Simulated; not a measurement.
Values are calculated unless marked as measured or tabulated.
All-electron atom: I2+ in [Kr] 4d10 5s2 5p3 (the NIST ground configuration).

Level of theory: scalar-relativistic Kohn-Sham, TASK exchange with Perdew-Wang LDA correlation, spin-polarised, spherical densities, finite nucleus; open shells are filled with parallel spins first (spin-orbit coupling, left out, can overturn this in heavy ions); meta-GGA in the generalised Kohn-Sham scheme; Fermi nuclear charge, rms radius 4.75 fm (a radial shooting solver on a logarithmic mesh with Libxc functionals).

Energy parts (eV):
| part | energy |
|---|---|
| total | -193600.076 |
| kinetic | 203178.875 |
| electron-nucleus | -467422.192 |
| Hartree | 75527.561 |
| exchange-correlation | -4884.320 |

Orbitals (lengths in bohr, moments of r in powers of bohr; r(max) is where P^2 peaks):
\begin{tabular}{lrrrrr}
orbital & occ. & eigenvalue (eV) & r(max) & <r^4> & <1/r> \\ \hline
1s up & 1 & -33064.96 & 0.01754 & 2.655e-06 & 56.80 \\
1s down & 1 & -33064.78 & 0.01754 & 2.655e-06 & 56.80 \\
2s up & 1 & -5148.931 & 0.09916 & 0.0004529 & 13.02 \\
2s down & 1 & -5148.868 & 0.09916 & 0.0004529 & 13.02 \\
2p up & 3 & -4622.314 & 0.07950 & 0.0003275 & 12.45 \\
2p down & 3 & -4622.170 & 0.07950 & 0.0003275 & 12.45 \\
3s up & 1 & -1063.417 & 0.2857 & 0.01942 & 4.677 \\
3s down & 1 & -1063.296 & 0.2857 & 0.01941 & 4.677 \\
3p up & 3 & -891.9539 & 0.2794 & 0.02039 & 4.444 \\
3p down & 3 & -891.8048 & 0.2794 & 0.02039 & 4.444 \\
3d up & 5 & -634.4473 & 0.2318 & 0.01783 & 4.201 \\
3d down & 5 & -634.2991 & 0.2318 & 0.01782 & 4.201 \\
4s up & 1 & -206.9004 & 0.6819 & 0.5766 & 1.882 \\
4s down & 1 & -206.6171 & 0.6823 & 0.5767 & 1.880 \\
4p up & 3 & -152.5925 & 0.7161 & 0.7967 & 1.724 \\
4p down & 3 & -152.3224 & 0.7165 & 0.7908 & 1.724 \\
4d up & 5 & -72.7268 & 0.7782 & 1.738 & 1.441 \\
4d down & 5 & -72.1881 & 0.7781 & 1.635 & 1.451 \\
5s up & 1 & -38.7095 & 1.691 & 23.86 & 0.6915 \\
5s down & 1 & -34.8180 & 1.658 & 22.89 & 0.7124 \\
5p up & 3 & -26.3045 & 1.934 & 42.22 & 0.5921 \\
\end{tabular}

The highest occupied level is 5p up at -26.305 eV. The electron density at the nucleus is 2.575e+05 e/bohr^3 (large components only). The spin density at the nucleus is -8.375 e/bohr^3 (1s -1.815, 2s 0.198, 3s 0.063, 4s 1.186, 5s -8.008). The density falls to 0.001 e/bohr^3 at r = 3.86 bohr. Spin moment in Bohr magnetons: 3.

Empty levels of this run are not shown, since the potential may be unsettled where no density lies.

Timing: the run behind this took 0.26 s on one thread (processor not recorded).
